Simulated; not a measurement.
Program: an electronic-structure code.

input.yaml

```yaml
accuracy: low
crystal:
  lattice:
    - [7.407152, 0.0, 0.0]
    - [0.0, 7.407152, 0.0]
    - [0.0, 0.0, 7.407152]
  atoms:
    - { symbol: S, position: [0.58601755, 0.26027132, 0.71347016] }
    - { symbol: H, position: [0.6418378, 0.34115918, 0.5598802] }
    - { symbol: H, position: [0.61944983, 0.08421983, 0.65278849] }
    - { symbol: S, position: [1.044389, 0.33846255, 1.02426968] }
    - { symbol: H, position: [1.11991157, 0.31781666, 0.83396803] }
    - { symbol: H, position: [0.91071287, 0.21102664, 0.99898814] }
    - { symbol: S, position: [0.54361681, 0.82691087, 0.44559089] }
    - { symbol: H, position: [0.41629677, 0.85970026, 0.31712974] }
    - { symbol: H, position: [0.57227652, 0.64603834, 0.38175164] }
    - { symbol: S, position: [0.76100925, 0.68068143, 0.87830936] }
    - { symbol: H, position: [0.88193762, 0.54062248, 0.93440703] }
    - { symbol: H, position: [0.83853349, 0.76842843, 1.02939343] }
    - { symbol: C, position: [0.18269773, 0.46552999, 0.54803392] }
    - { symbol: O, position: [0.17036155, 0.29183492, 0.63819354] }
    - { symbol: H, position: [0.10337131, 0.56852996, 0.61478193] }
    - { symbol: H, position: [0.29614242, 0.2422821, 0.65557408] }
    - { symbol: H, position: [0.31855893, 0.52247026, 0.56370787] }
    - { symbol: H, position: [0.14787523, 0.45721109, 0.40017448] }
    - { symbol: C, position: [0.25305302, 0.77565786, 0.89975548] }
    - { symbol: O, position: [0.34564106, 0.63758093, 0.98378311] }
    - { symbol: H, position: [0.10869868, 0.7548144, 0.9120648] }
    - { symbol: H, position: [0.47497484, 0.64890404, 0.97000459] }
    - { symbol: H, position: [0.28873564, 0.91558753, 0.95316746] }
    - { symbol: H, position: [0.28431564, 0.80441838, 0.75251832] }
    - { symbol: C, position: [1.0383747, 0.93546821, 0.32230295] }
    - { symbol: O, position: [0.97600416, 0.76809478, 0.25824319] }
    - { symbol: H, position: [0.92556548, 1.00124969, 0.37220127] }
    - { symbol: H, position: [1.07320475, 0.69802653, 0.1952859] }
    - { symbol: H, position: [1.14474418, 0.91897006, 0.42160564] }
    - { symbol: H, position: [1.09987123, 1.01936985, 0.2101818] }
    - { symbol: C, position: [0.5681815, 0.31420585, 0.21882057] }
    - { symbol: O, position: [0.67600917, 0.4195577, 0.32587778] }
    - { symbol: H, position: [0.46983183, 0.40190577, 0.15256] }
    - { symbol: H, position: [0.75628459, 0.48927807, 0.24933627] }
    - { symbol: H, position: [0.63892311, 0.23563989, 0.11745572] }
    - { symbol: H, position: [0.49902718, 0.2079168, 0.30943579] }
basis:
  ecutwfc: 420.0
kpoints:
  mp_grid: { grid: [1, 1, 1] }
hamiltonian:
  xc: lda
scf:
  occupations: { method: fermi_dirac, width: 0.05 }
  lower_state_search: "off"
  max_iter: 77
md:
  timestep: 1.5
  n_steps: 25
  ensemble: NVE
  temperature: 250.0
  initial_velocities: maxwell_boltzmann
  seed: 498050
```

Launched with:

```bash
$ dft run input.yaml --threads 1 --pin off --max-ram 3072MiB --backend cpu --events-out ev --progress --plain --runs-dir out
```

Problem. Does this input run?

Solution. The input was rejected before any iteration.

```
Error: YAML parse error: error: line 57 column 13: unknown variant `NVE`, expected one of nve, nve_milne, nvt_langevin, nvt_nose_hoover, npt_langevin
  --> <input>:57:13
   |
55 |   timestep: 1.5
56 |   n_steps: 25
57 |   ensemble: NVE
   |             ^ unknown variant `NVE`, expected one of nve, nve_milne, nvt_langevin, nvt_nose_hoover, npt_langevin
58 |   temperature: 250.0
59 |   initial_velocities: maxwell_boltzmann
```

Cost: the LDA dynamics run behind this (36 atoms in its input) lasted 0.02 s of wall time on one thread of Intel Xeon Platinum 8488C (Sapphire Rapids). The host was shared with other jobs. The program was a development build.
